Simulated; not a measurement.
Isolated molecules relaxed with PBE0-D4/def2-TZVP; ΔE leaves out vibrations. CCSD(T)/CBS adds triple-zeta CCSD(T) − MP2 to the extrapolated MP2 energy (def2 sets, frozen cores). This one scheme is used for every species. DFT in def2-TZVPP. Triplets are unrestricted, without spin–orbit coupling. For Se, Ti outer-core shells are correlated without core-valence functions, which leaves a few kJ/mol of doubt a bond. Scalar relativity is left out up to krypton. Each species was taken in one conformer, which may not be the lowest.

`C[O][Ti]([F])([F])[SeH]` → `[CH2]` (triplet) + `[OH][Ti]([F])([F])[SeH]`  (formal loss of a carbene)

```csv
level,ΔE (kJ/mol)
PBE0,393.6
SCS-MP2/def2-TZVPP,407.1
```

(1) What does CCSD(T)/CBS give? (Best estimate.)

Largest T1 diagnostic among the species: 0.023, so the coupled-cluster value is less sure than usual.

## Answers

(1) Computed: +400.9 kJ/mol. The listed levels differ from it by -7.3, 6.2 kJ/mol.

From PBE to PBE0 (25 % exact exchange), in def2-TZVPP and without D4, ΔE moves by −10.1 kJ/mol. The D4 term adds +8.2 kJ/mol with B3LYP and +4.7 kJ/mol with PBE0; it sums over pairs of atoms, weighted by their polarisabilities, and B3LYP, whose exchange is more repulsive, gets the larger term.

B3LYP here is the variant with VWN-RPA as its local correlation; programs differ in this.

CCSD(T)/CBS has its own doubt, a few kJ/mol and more with outer-core shells, so smaller differences from it don't rank the levels.

Wall times of runs on species here (3 to 10 atoms): PBE0-D4/def2-TZVP vibrational analysis, 1.9 s on 2 threads; PBE0-D4/def2-TZVP relaxation (3 runs), 2.4 to 57 s each on 2 threads, plus one NVIDIA H100 GPU for 2 of the runs. The processor was AMD EPYC 7R13. The hosts and some GPUs were shared with other jobs. The program was a development build.
